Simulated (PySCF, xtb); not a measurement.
B(Me)(vinyl)(NH2) (C3H8BN), SMILES C=CB(C)N.

GFN2-xTB (xtb) at its own geometry gives an orbital gap of 4.46 eV and a dipole moment of 1.63 D.

Geometry optimised at B3LYP-D3(BJ)/def2-SVP. This is a generated structure with no PubChem entry under its InChIKey; it may be hypothetical. Other conformers were not sampled.

Q: What does PySCF with B3LYP/def2-TZVP give? (The exact figures need the calculation; the answer reports its results.)

A: gap 6.45 eV (levels -7.16 and -0.71 eV), dipole 1.28 D.
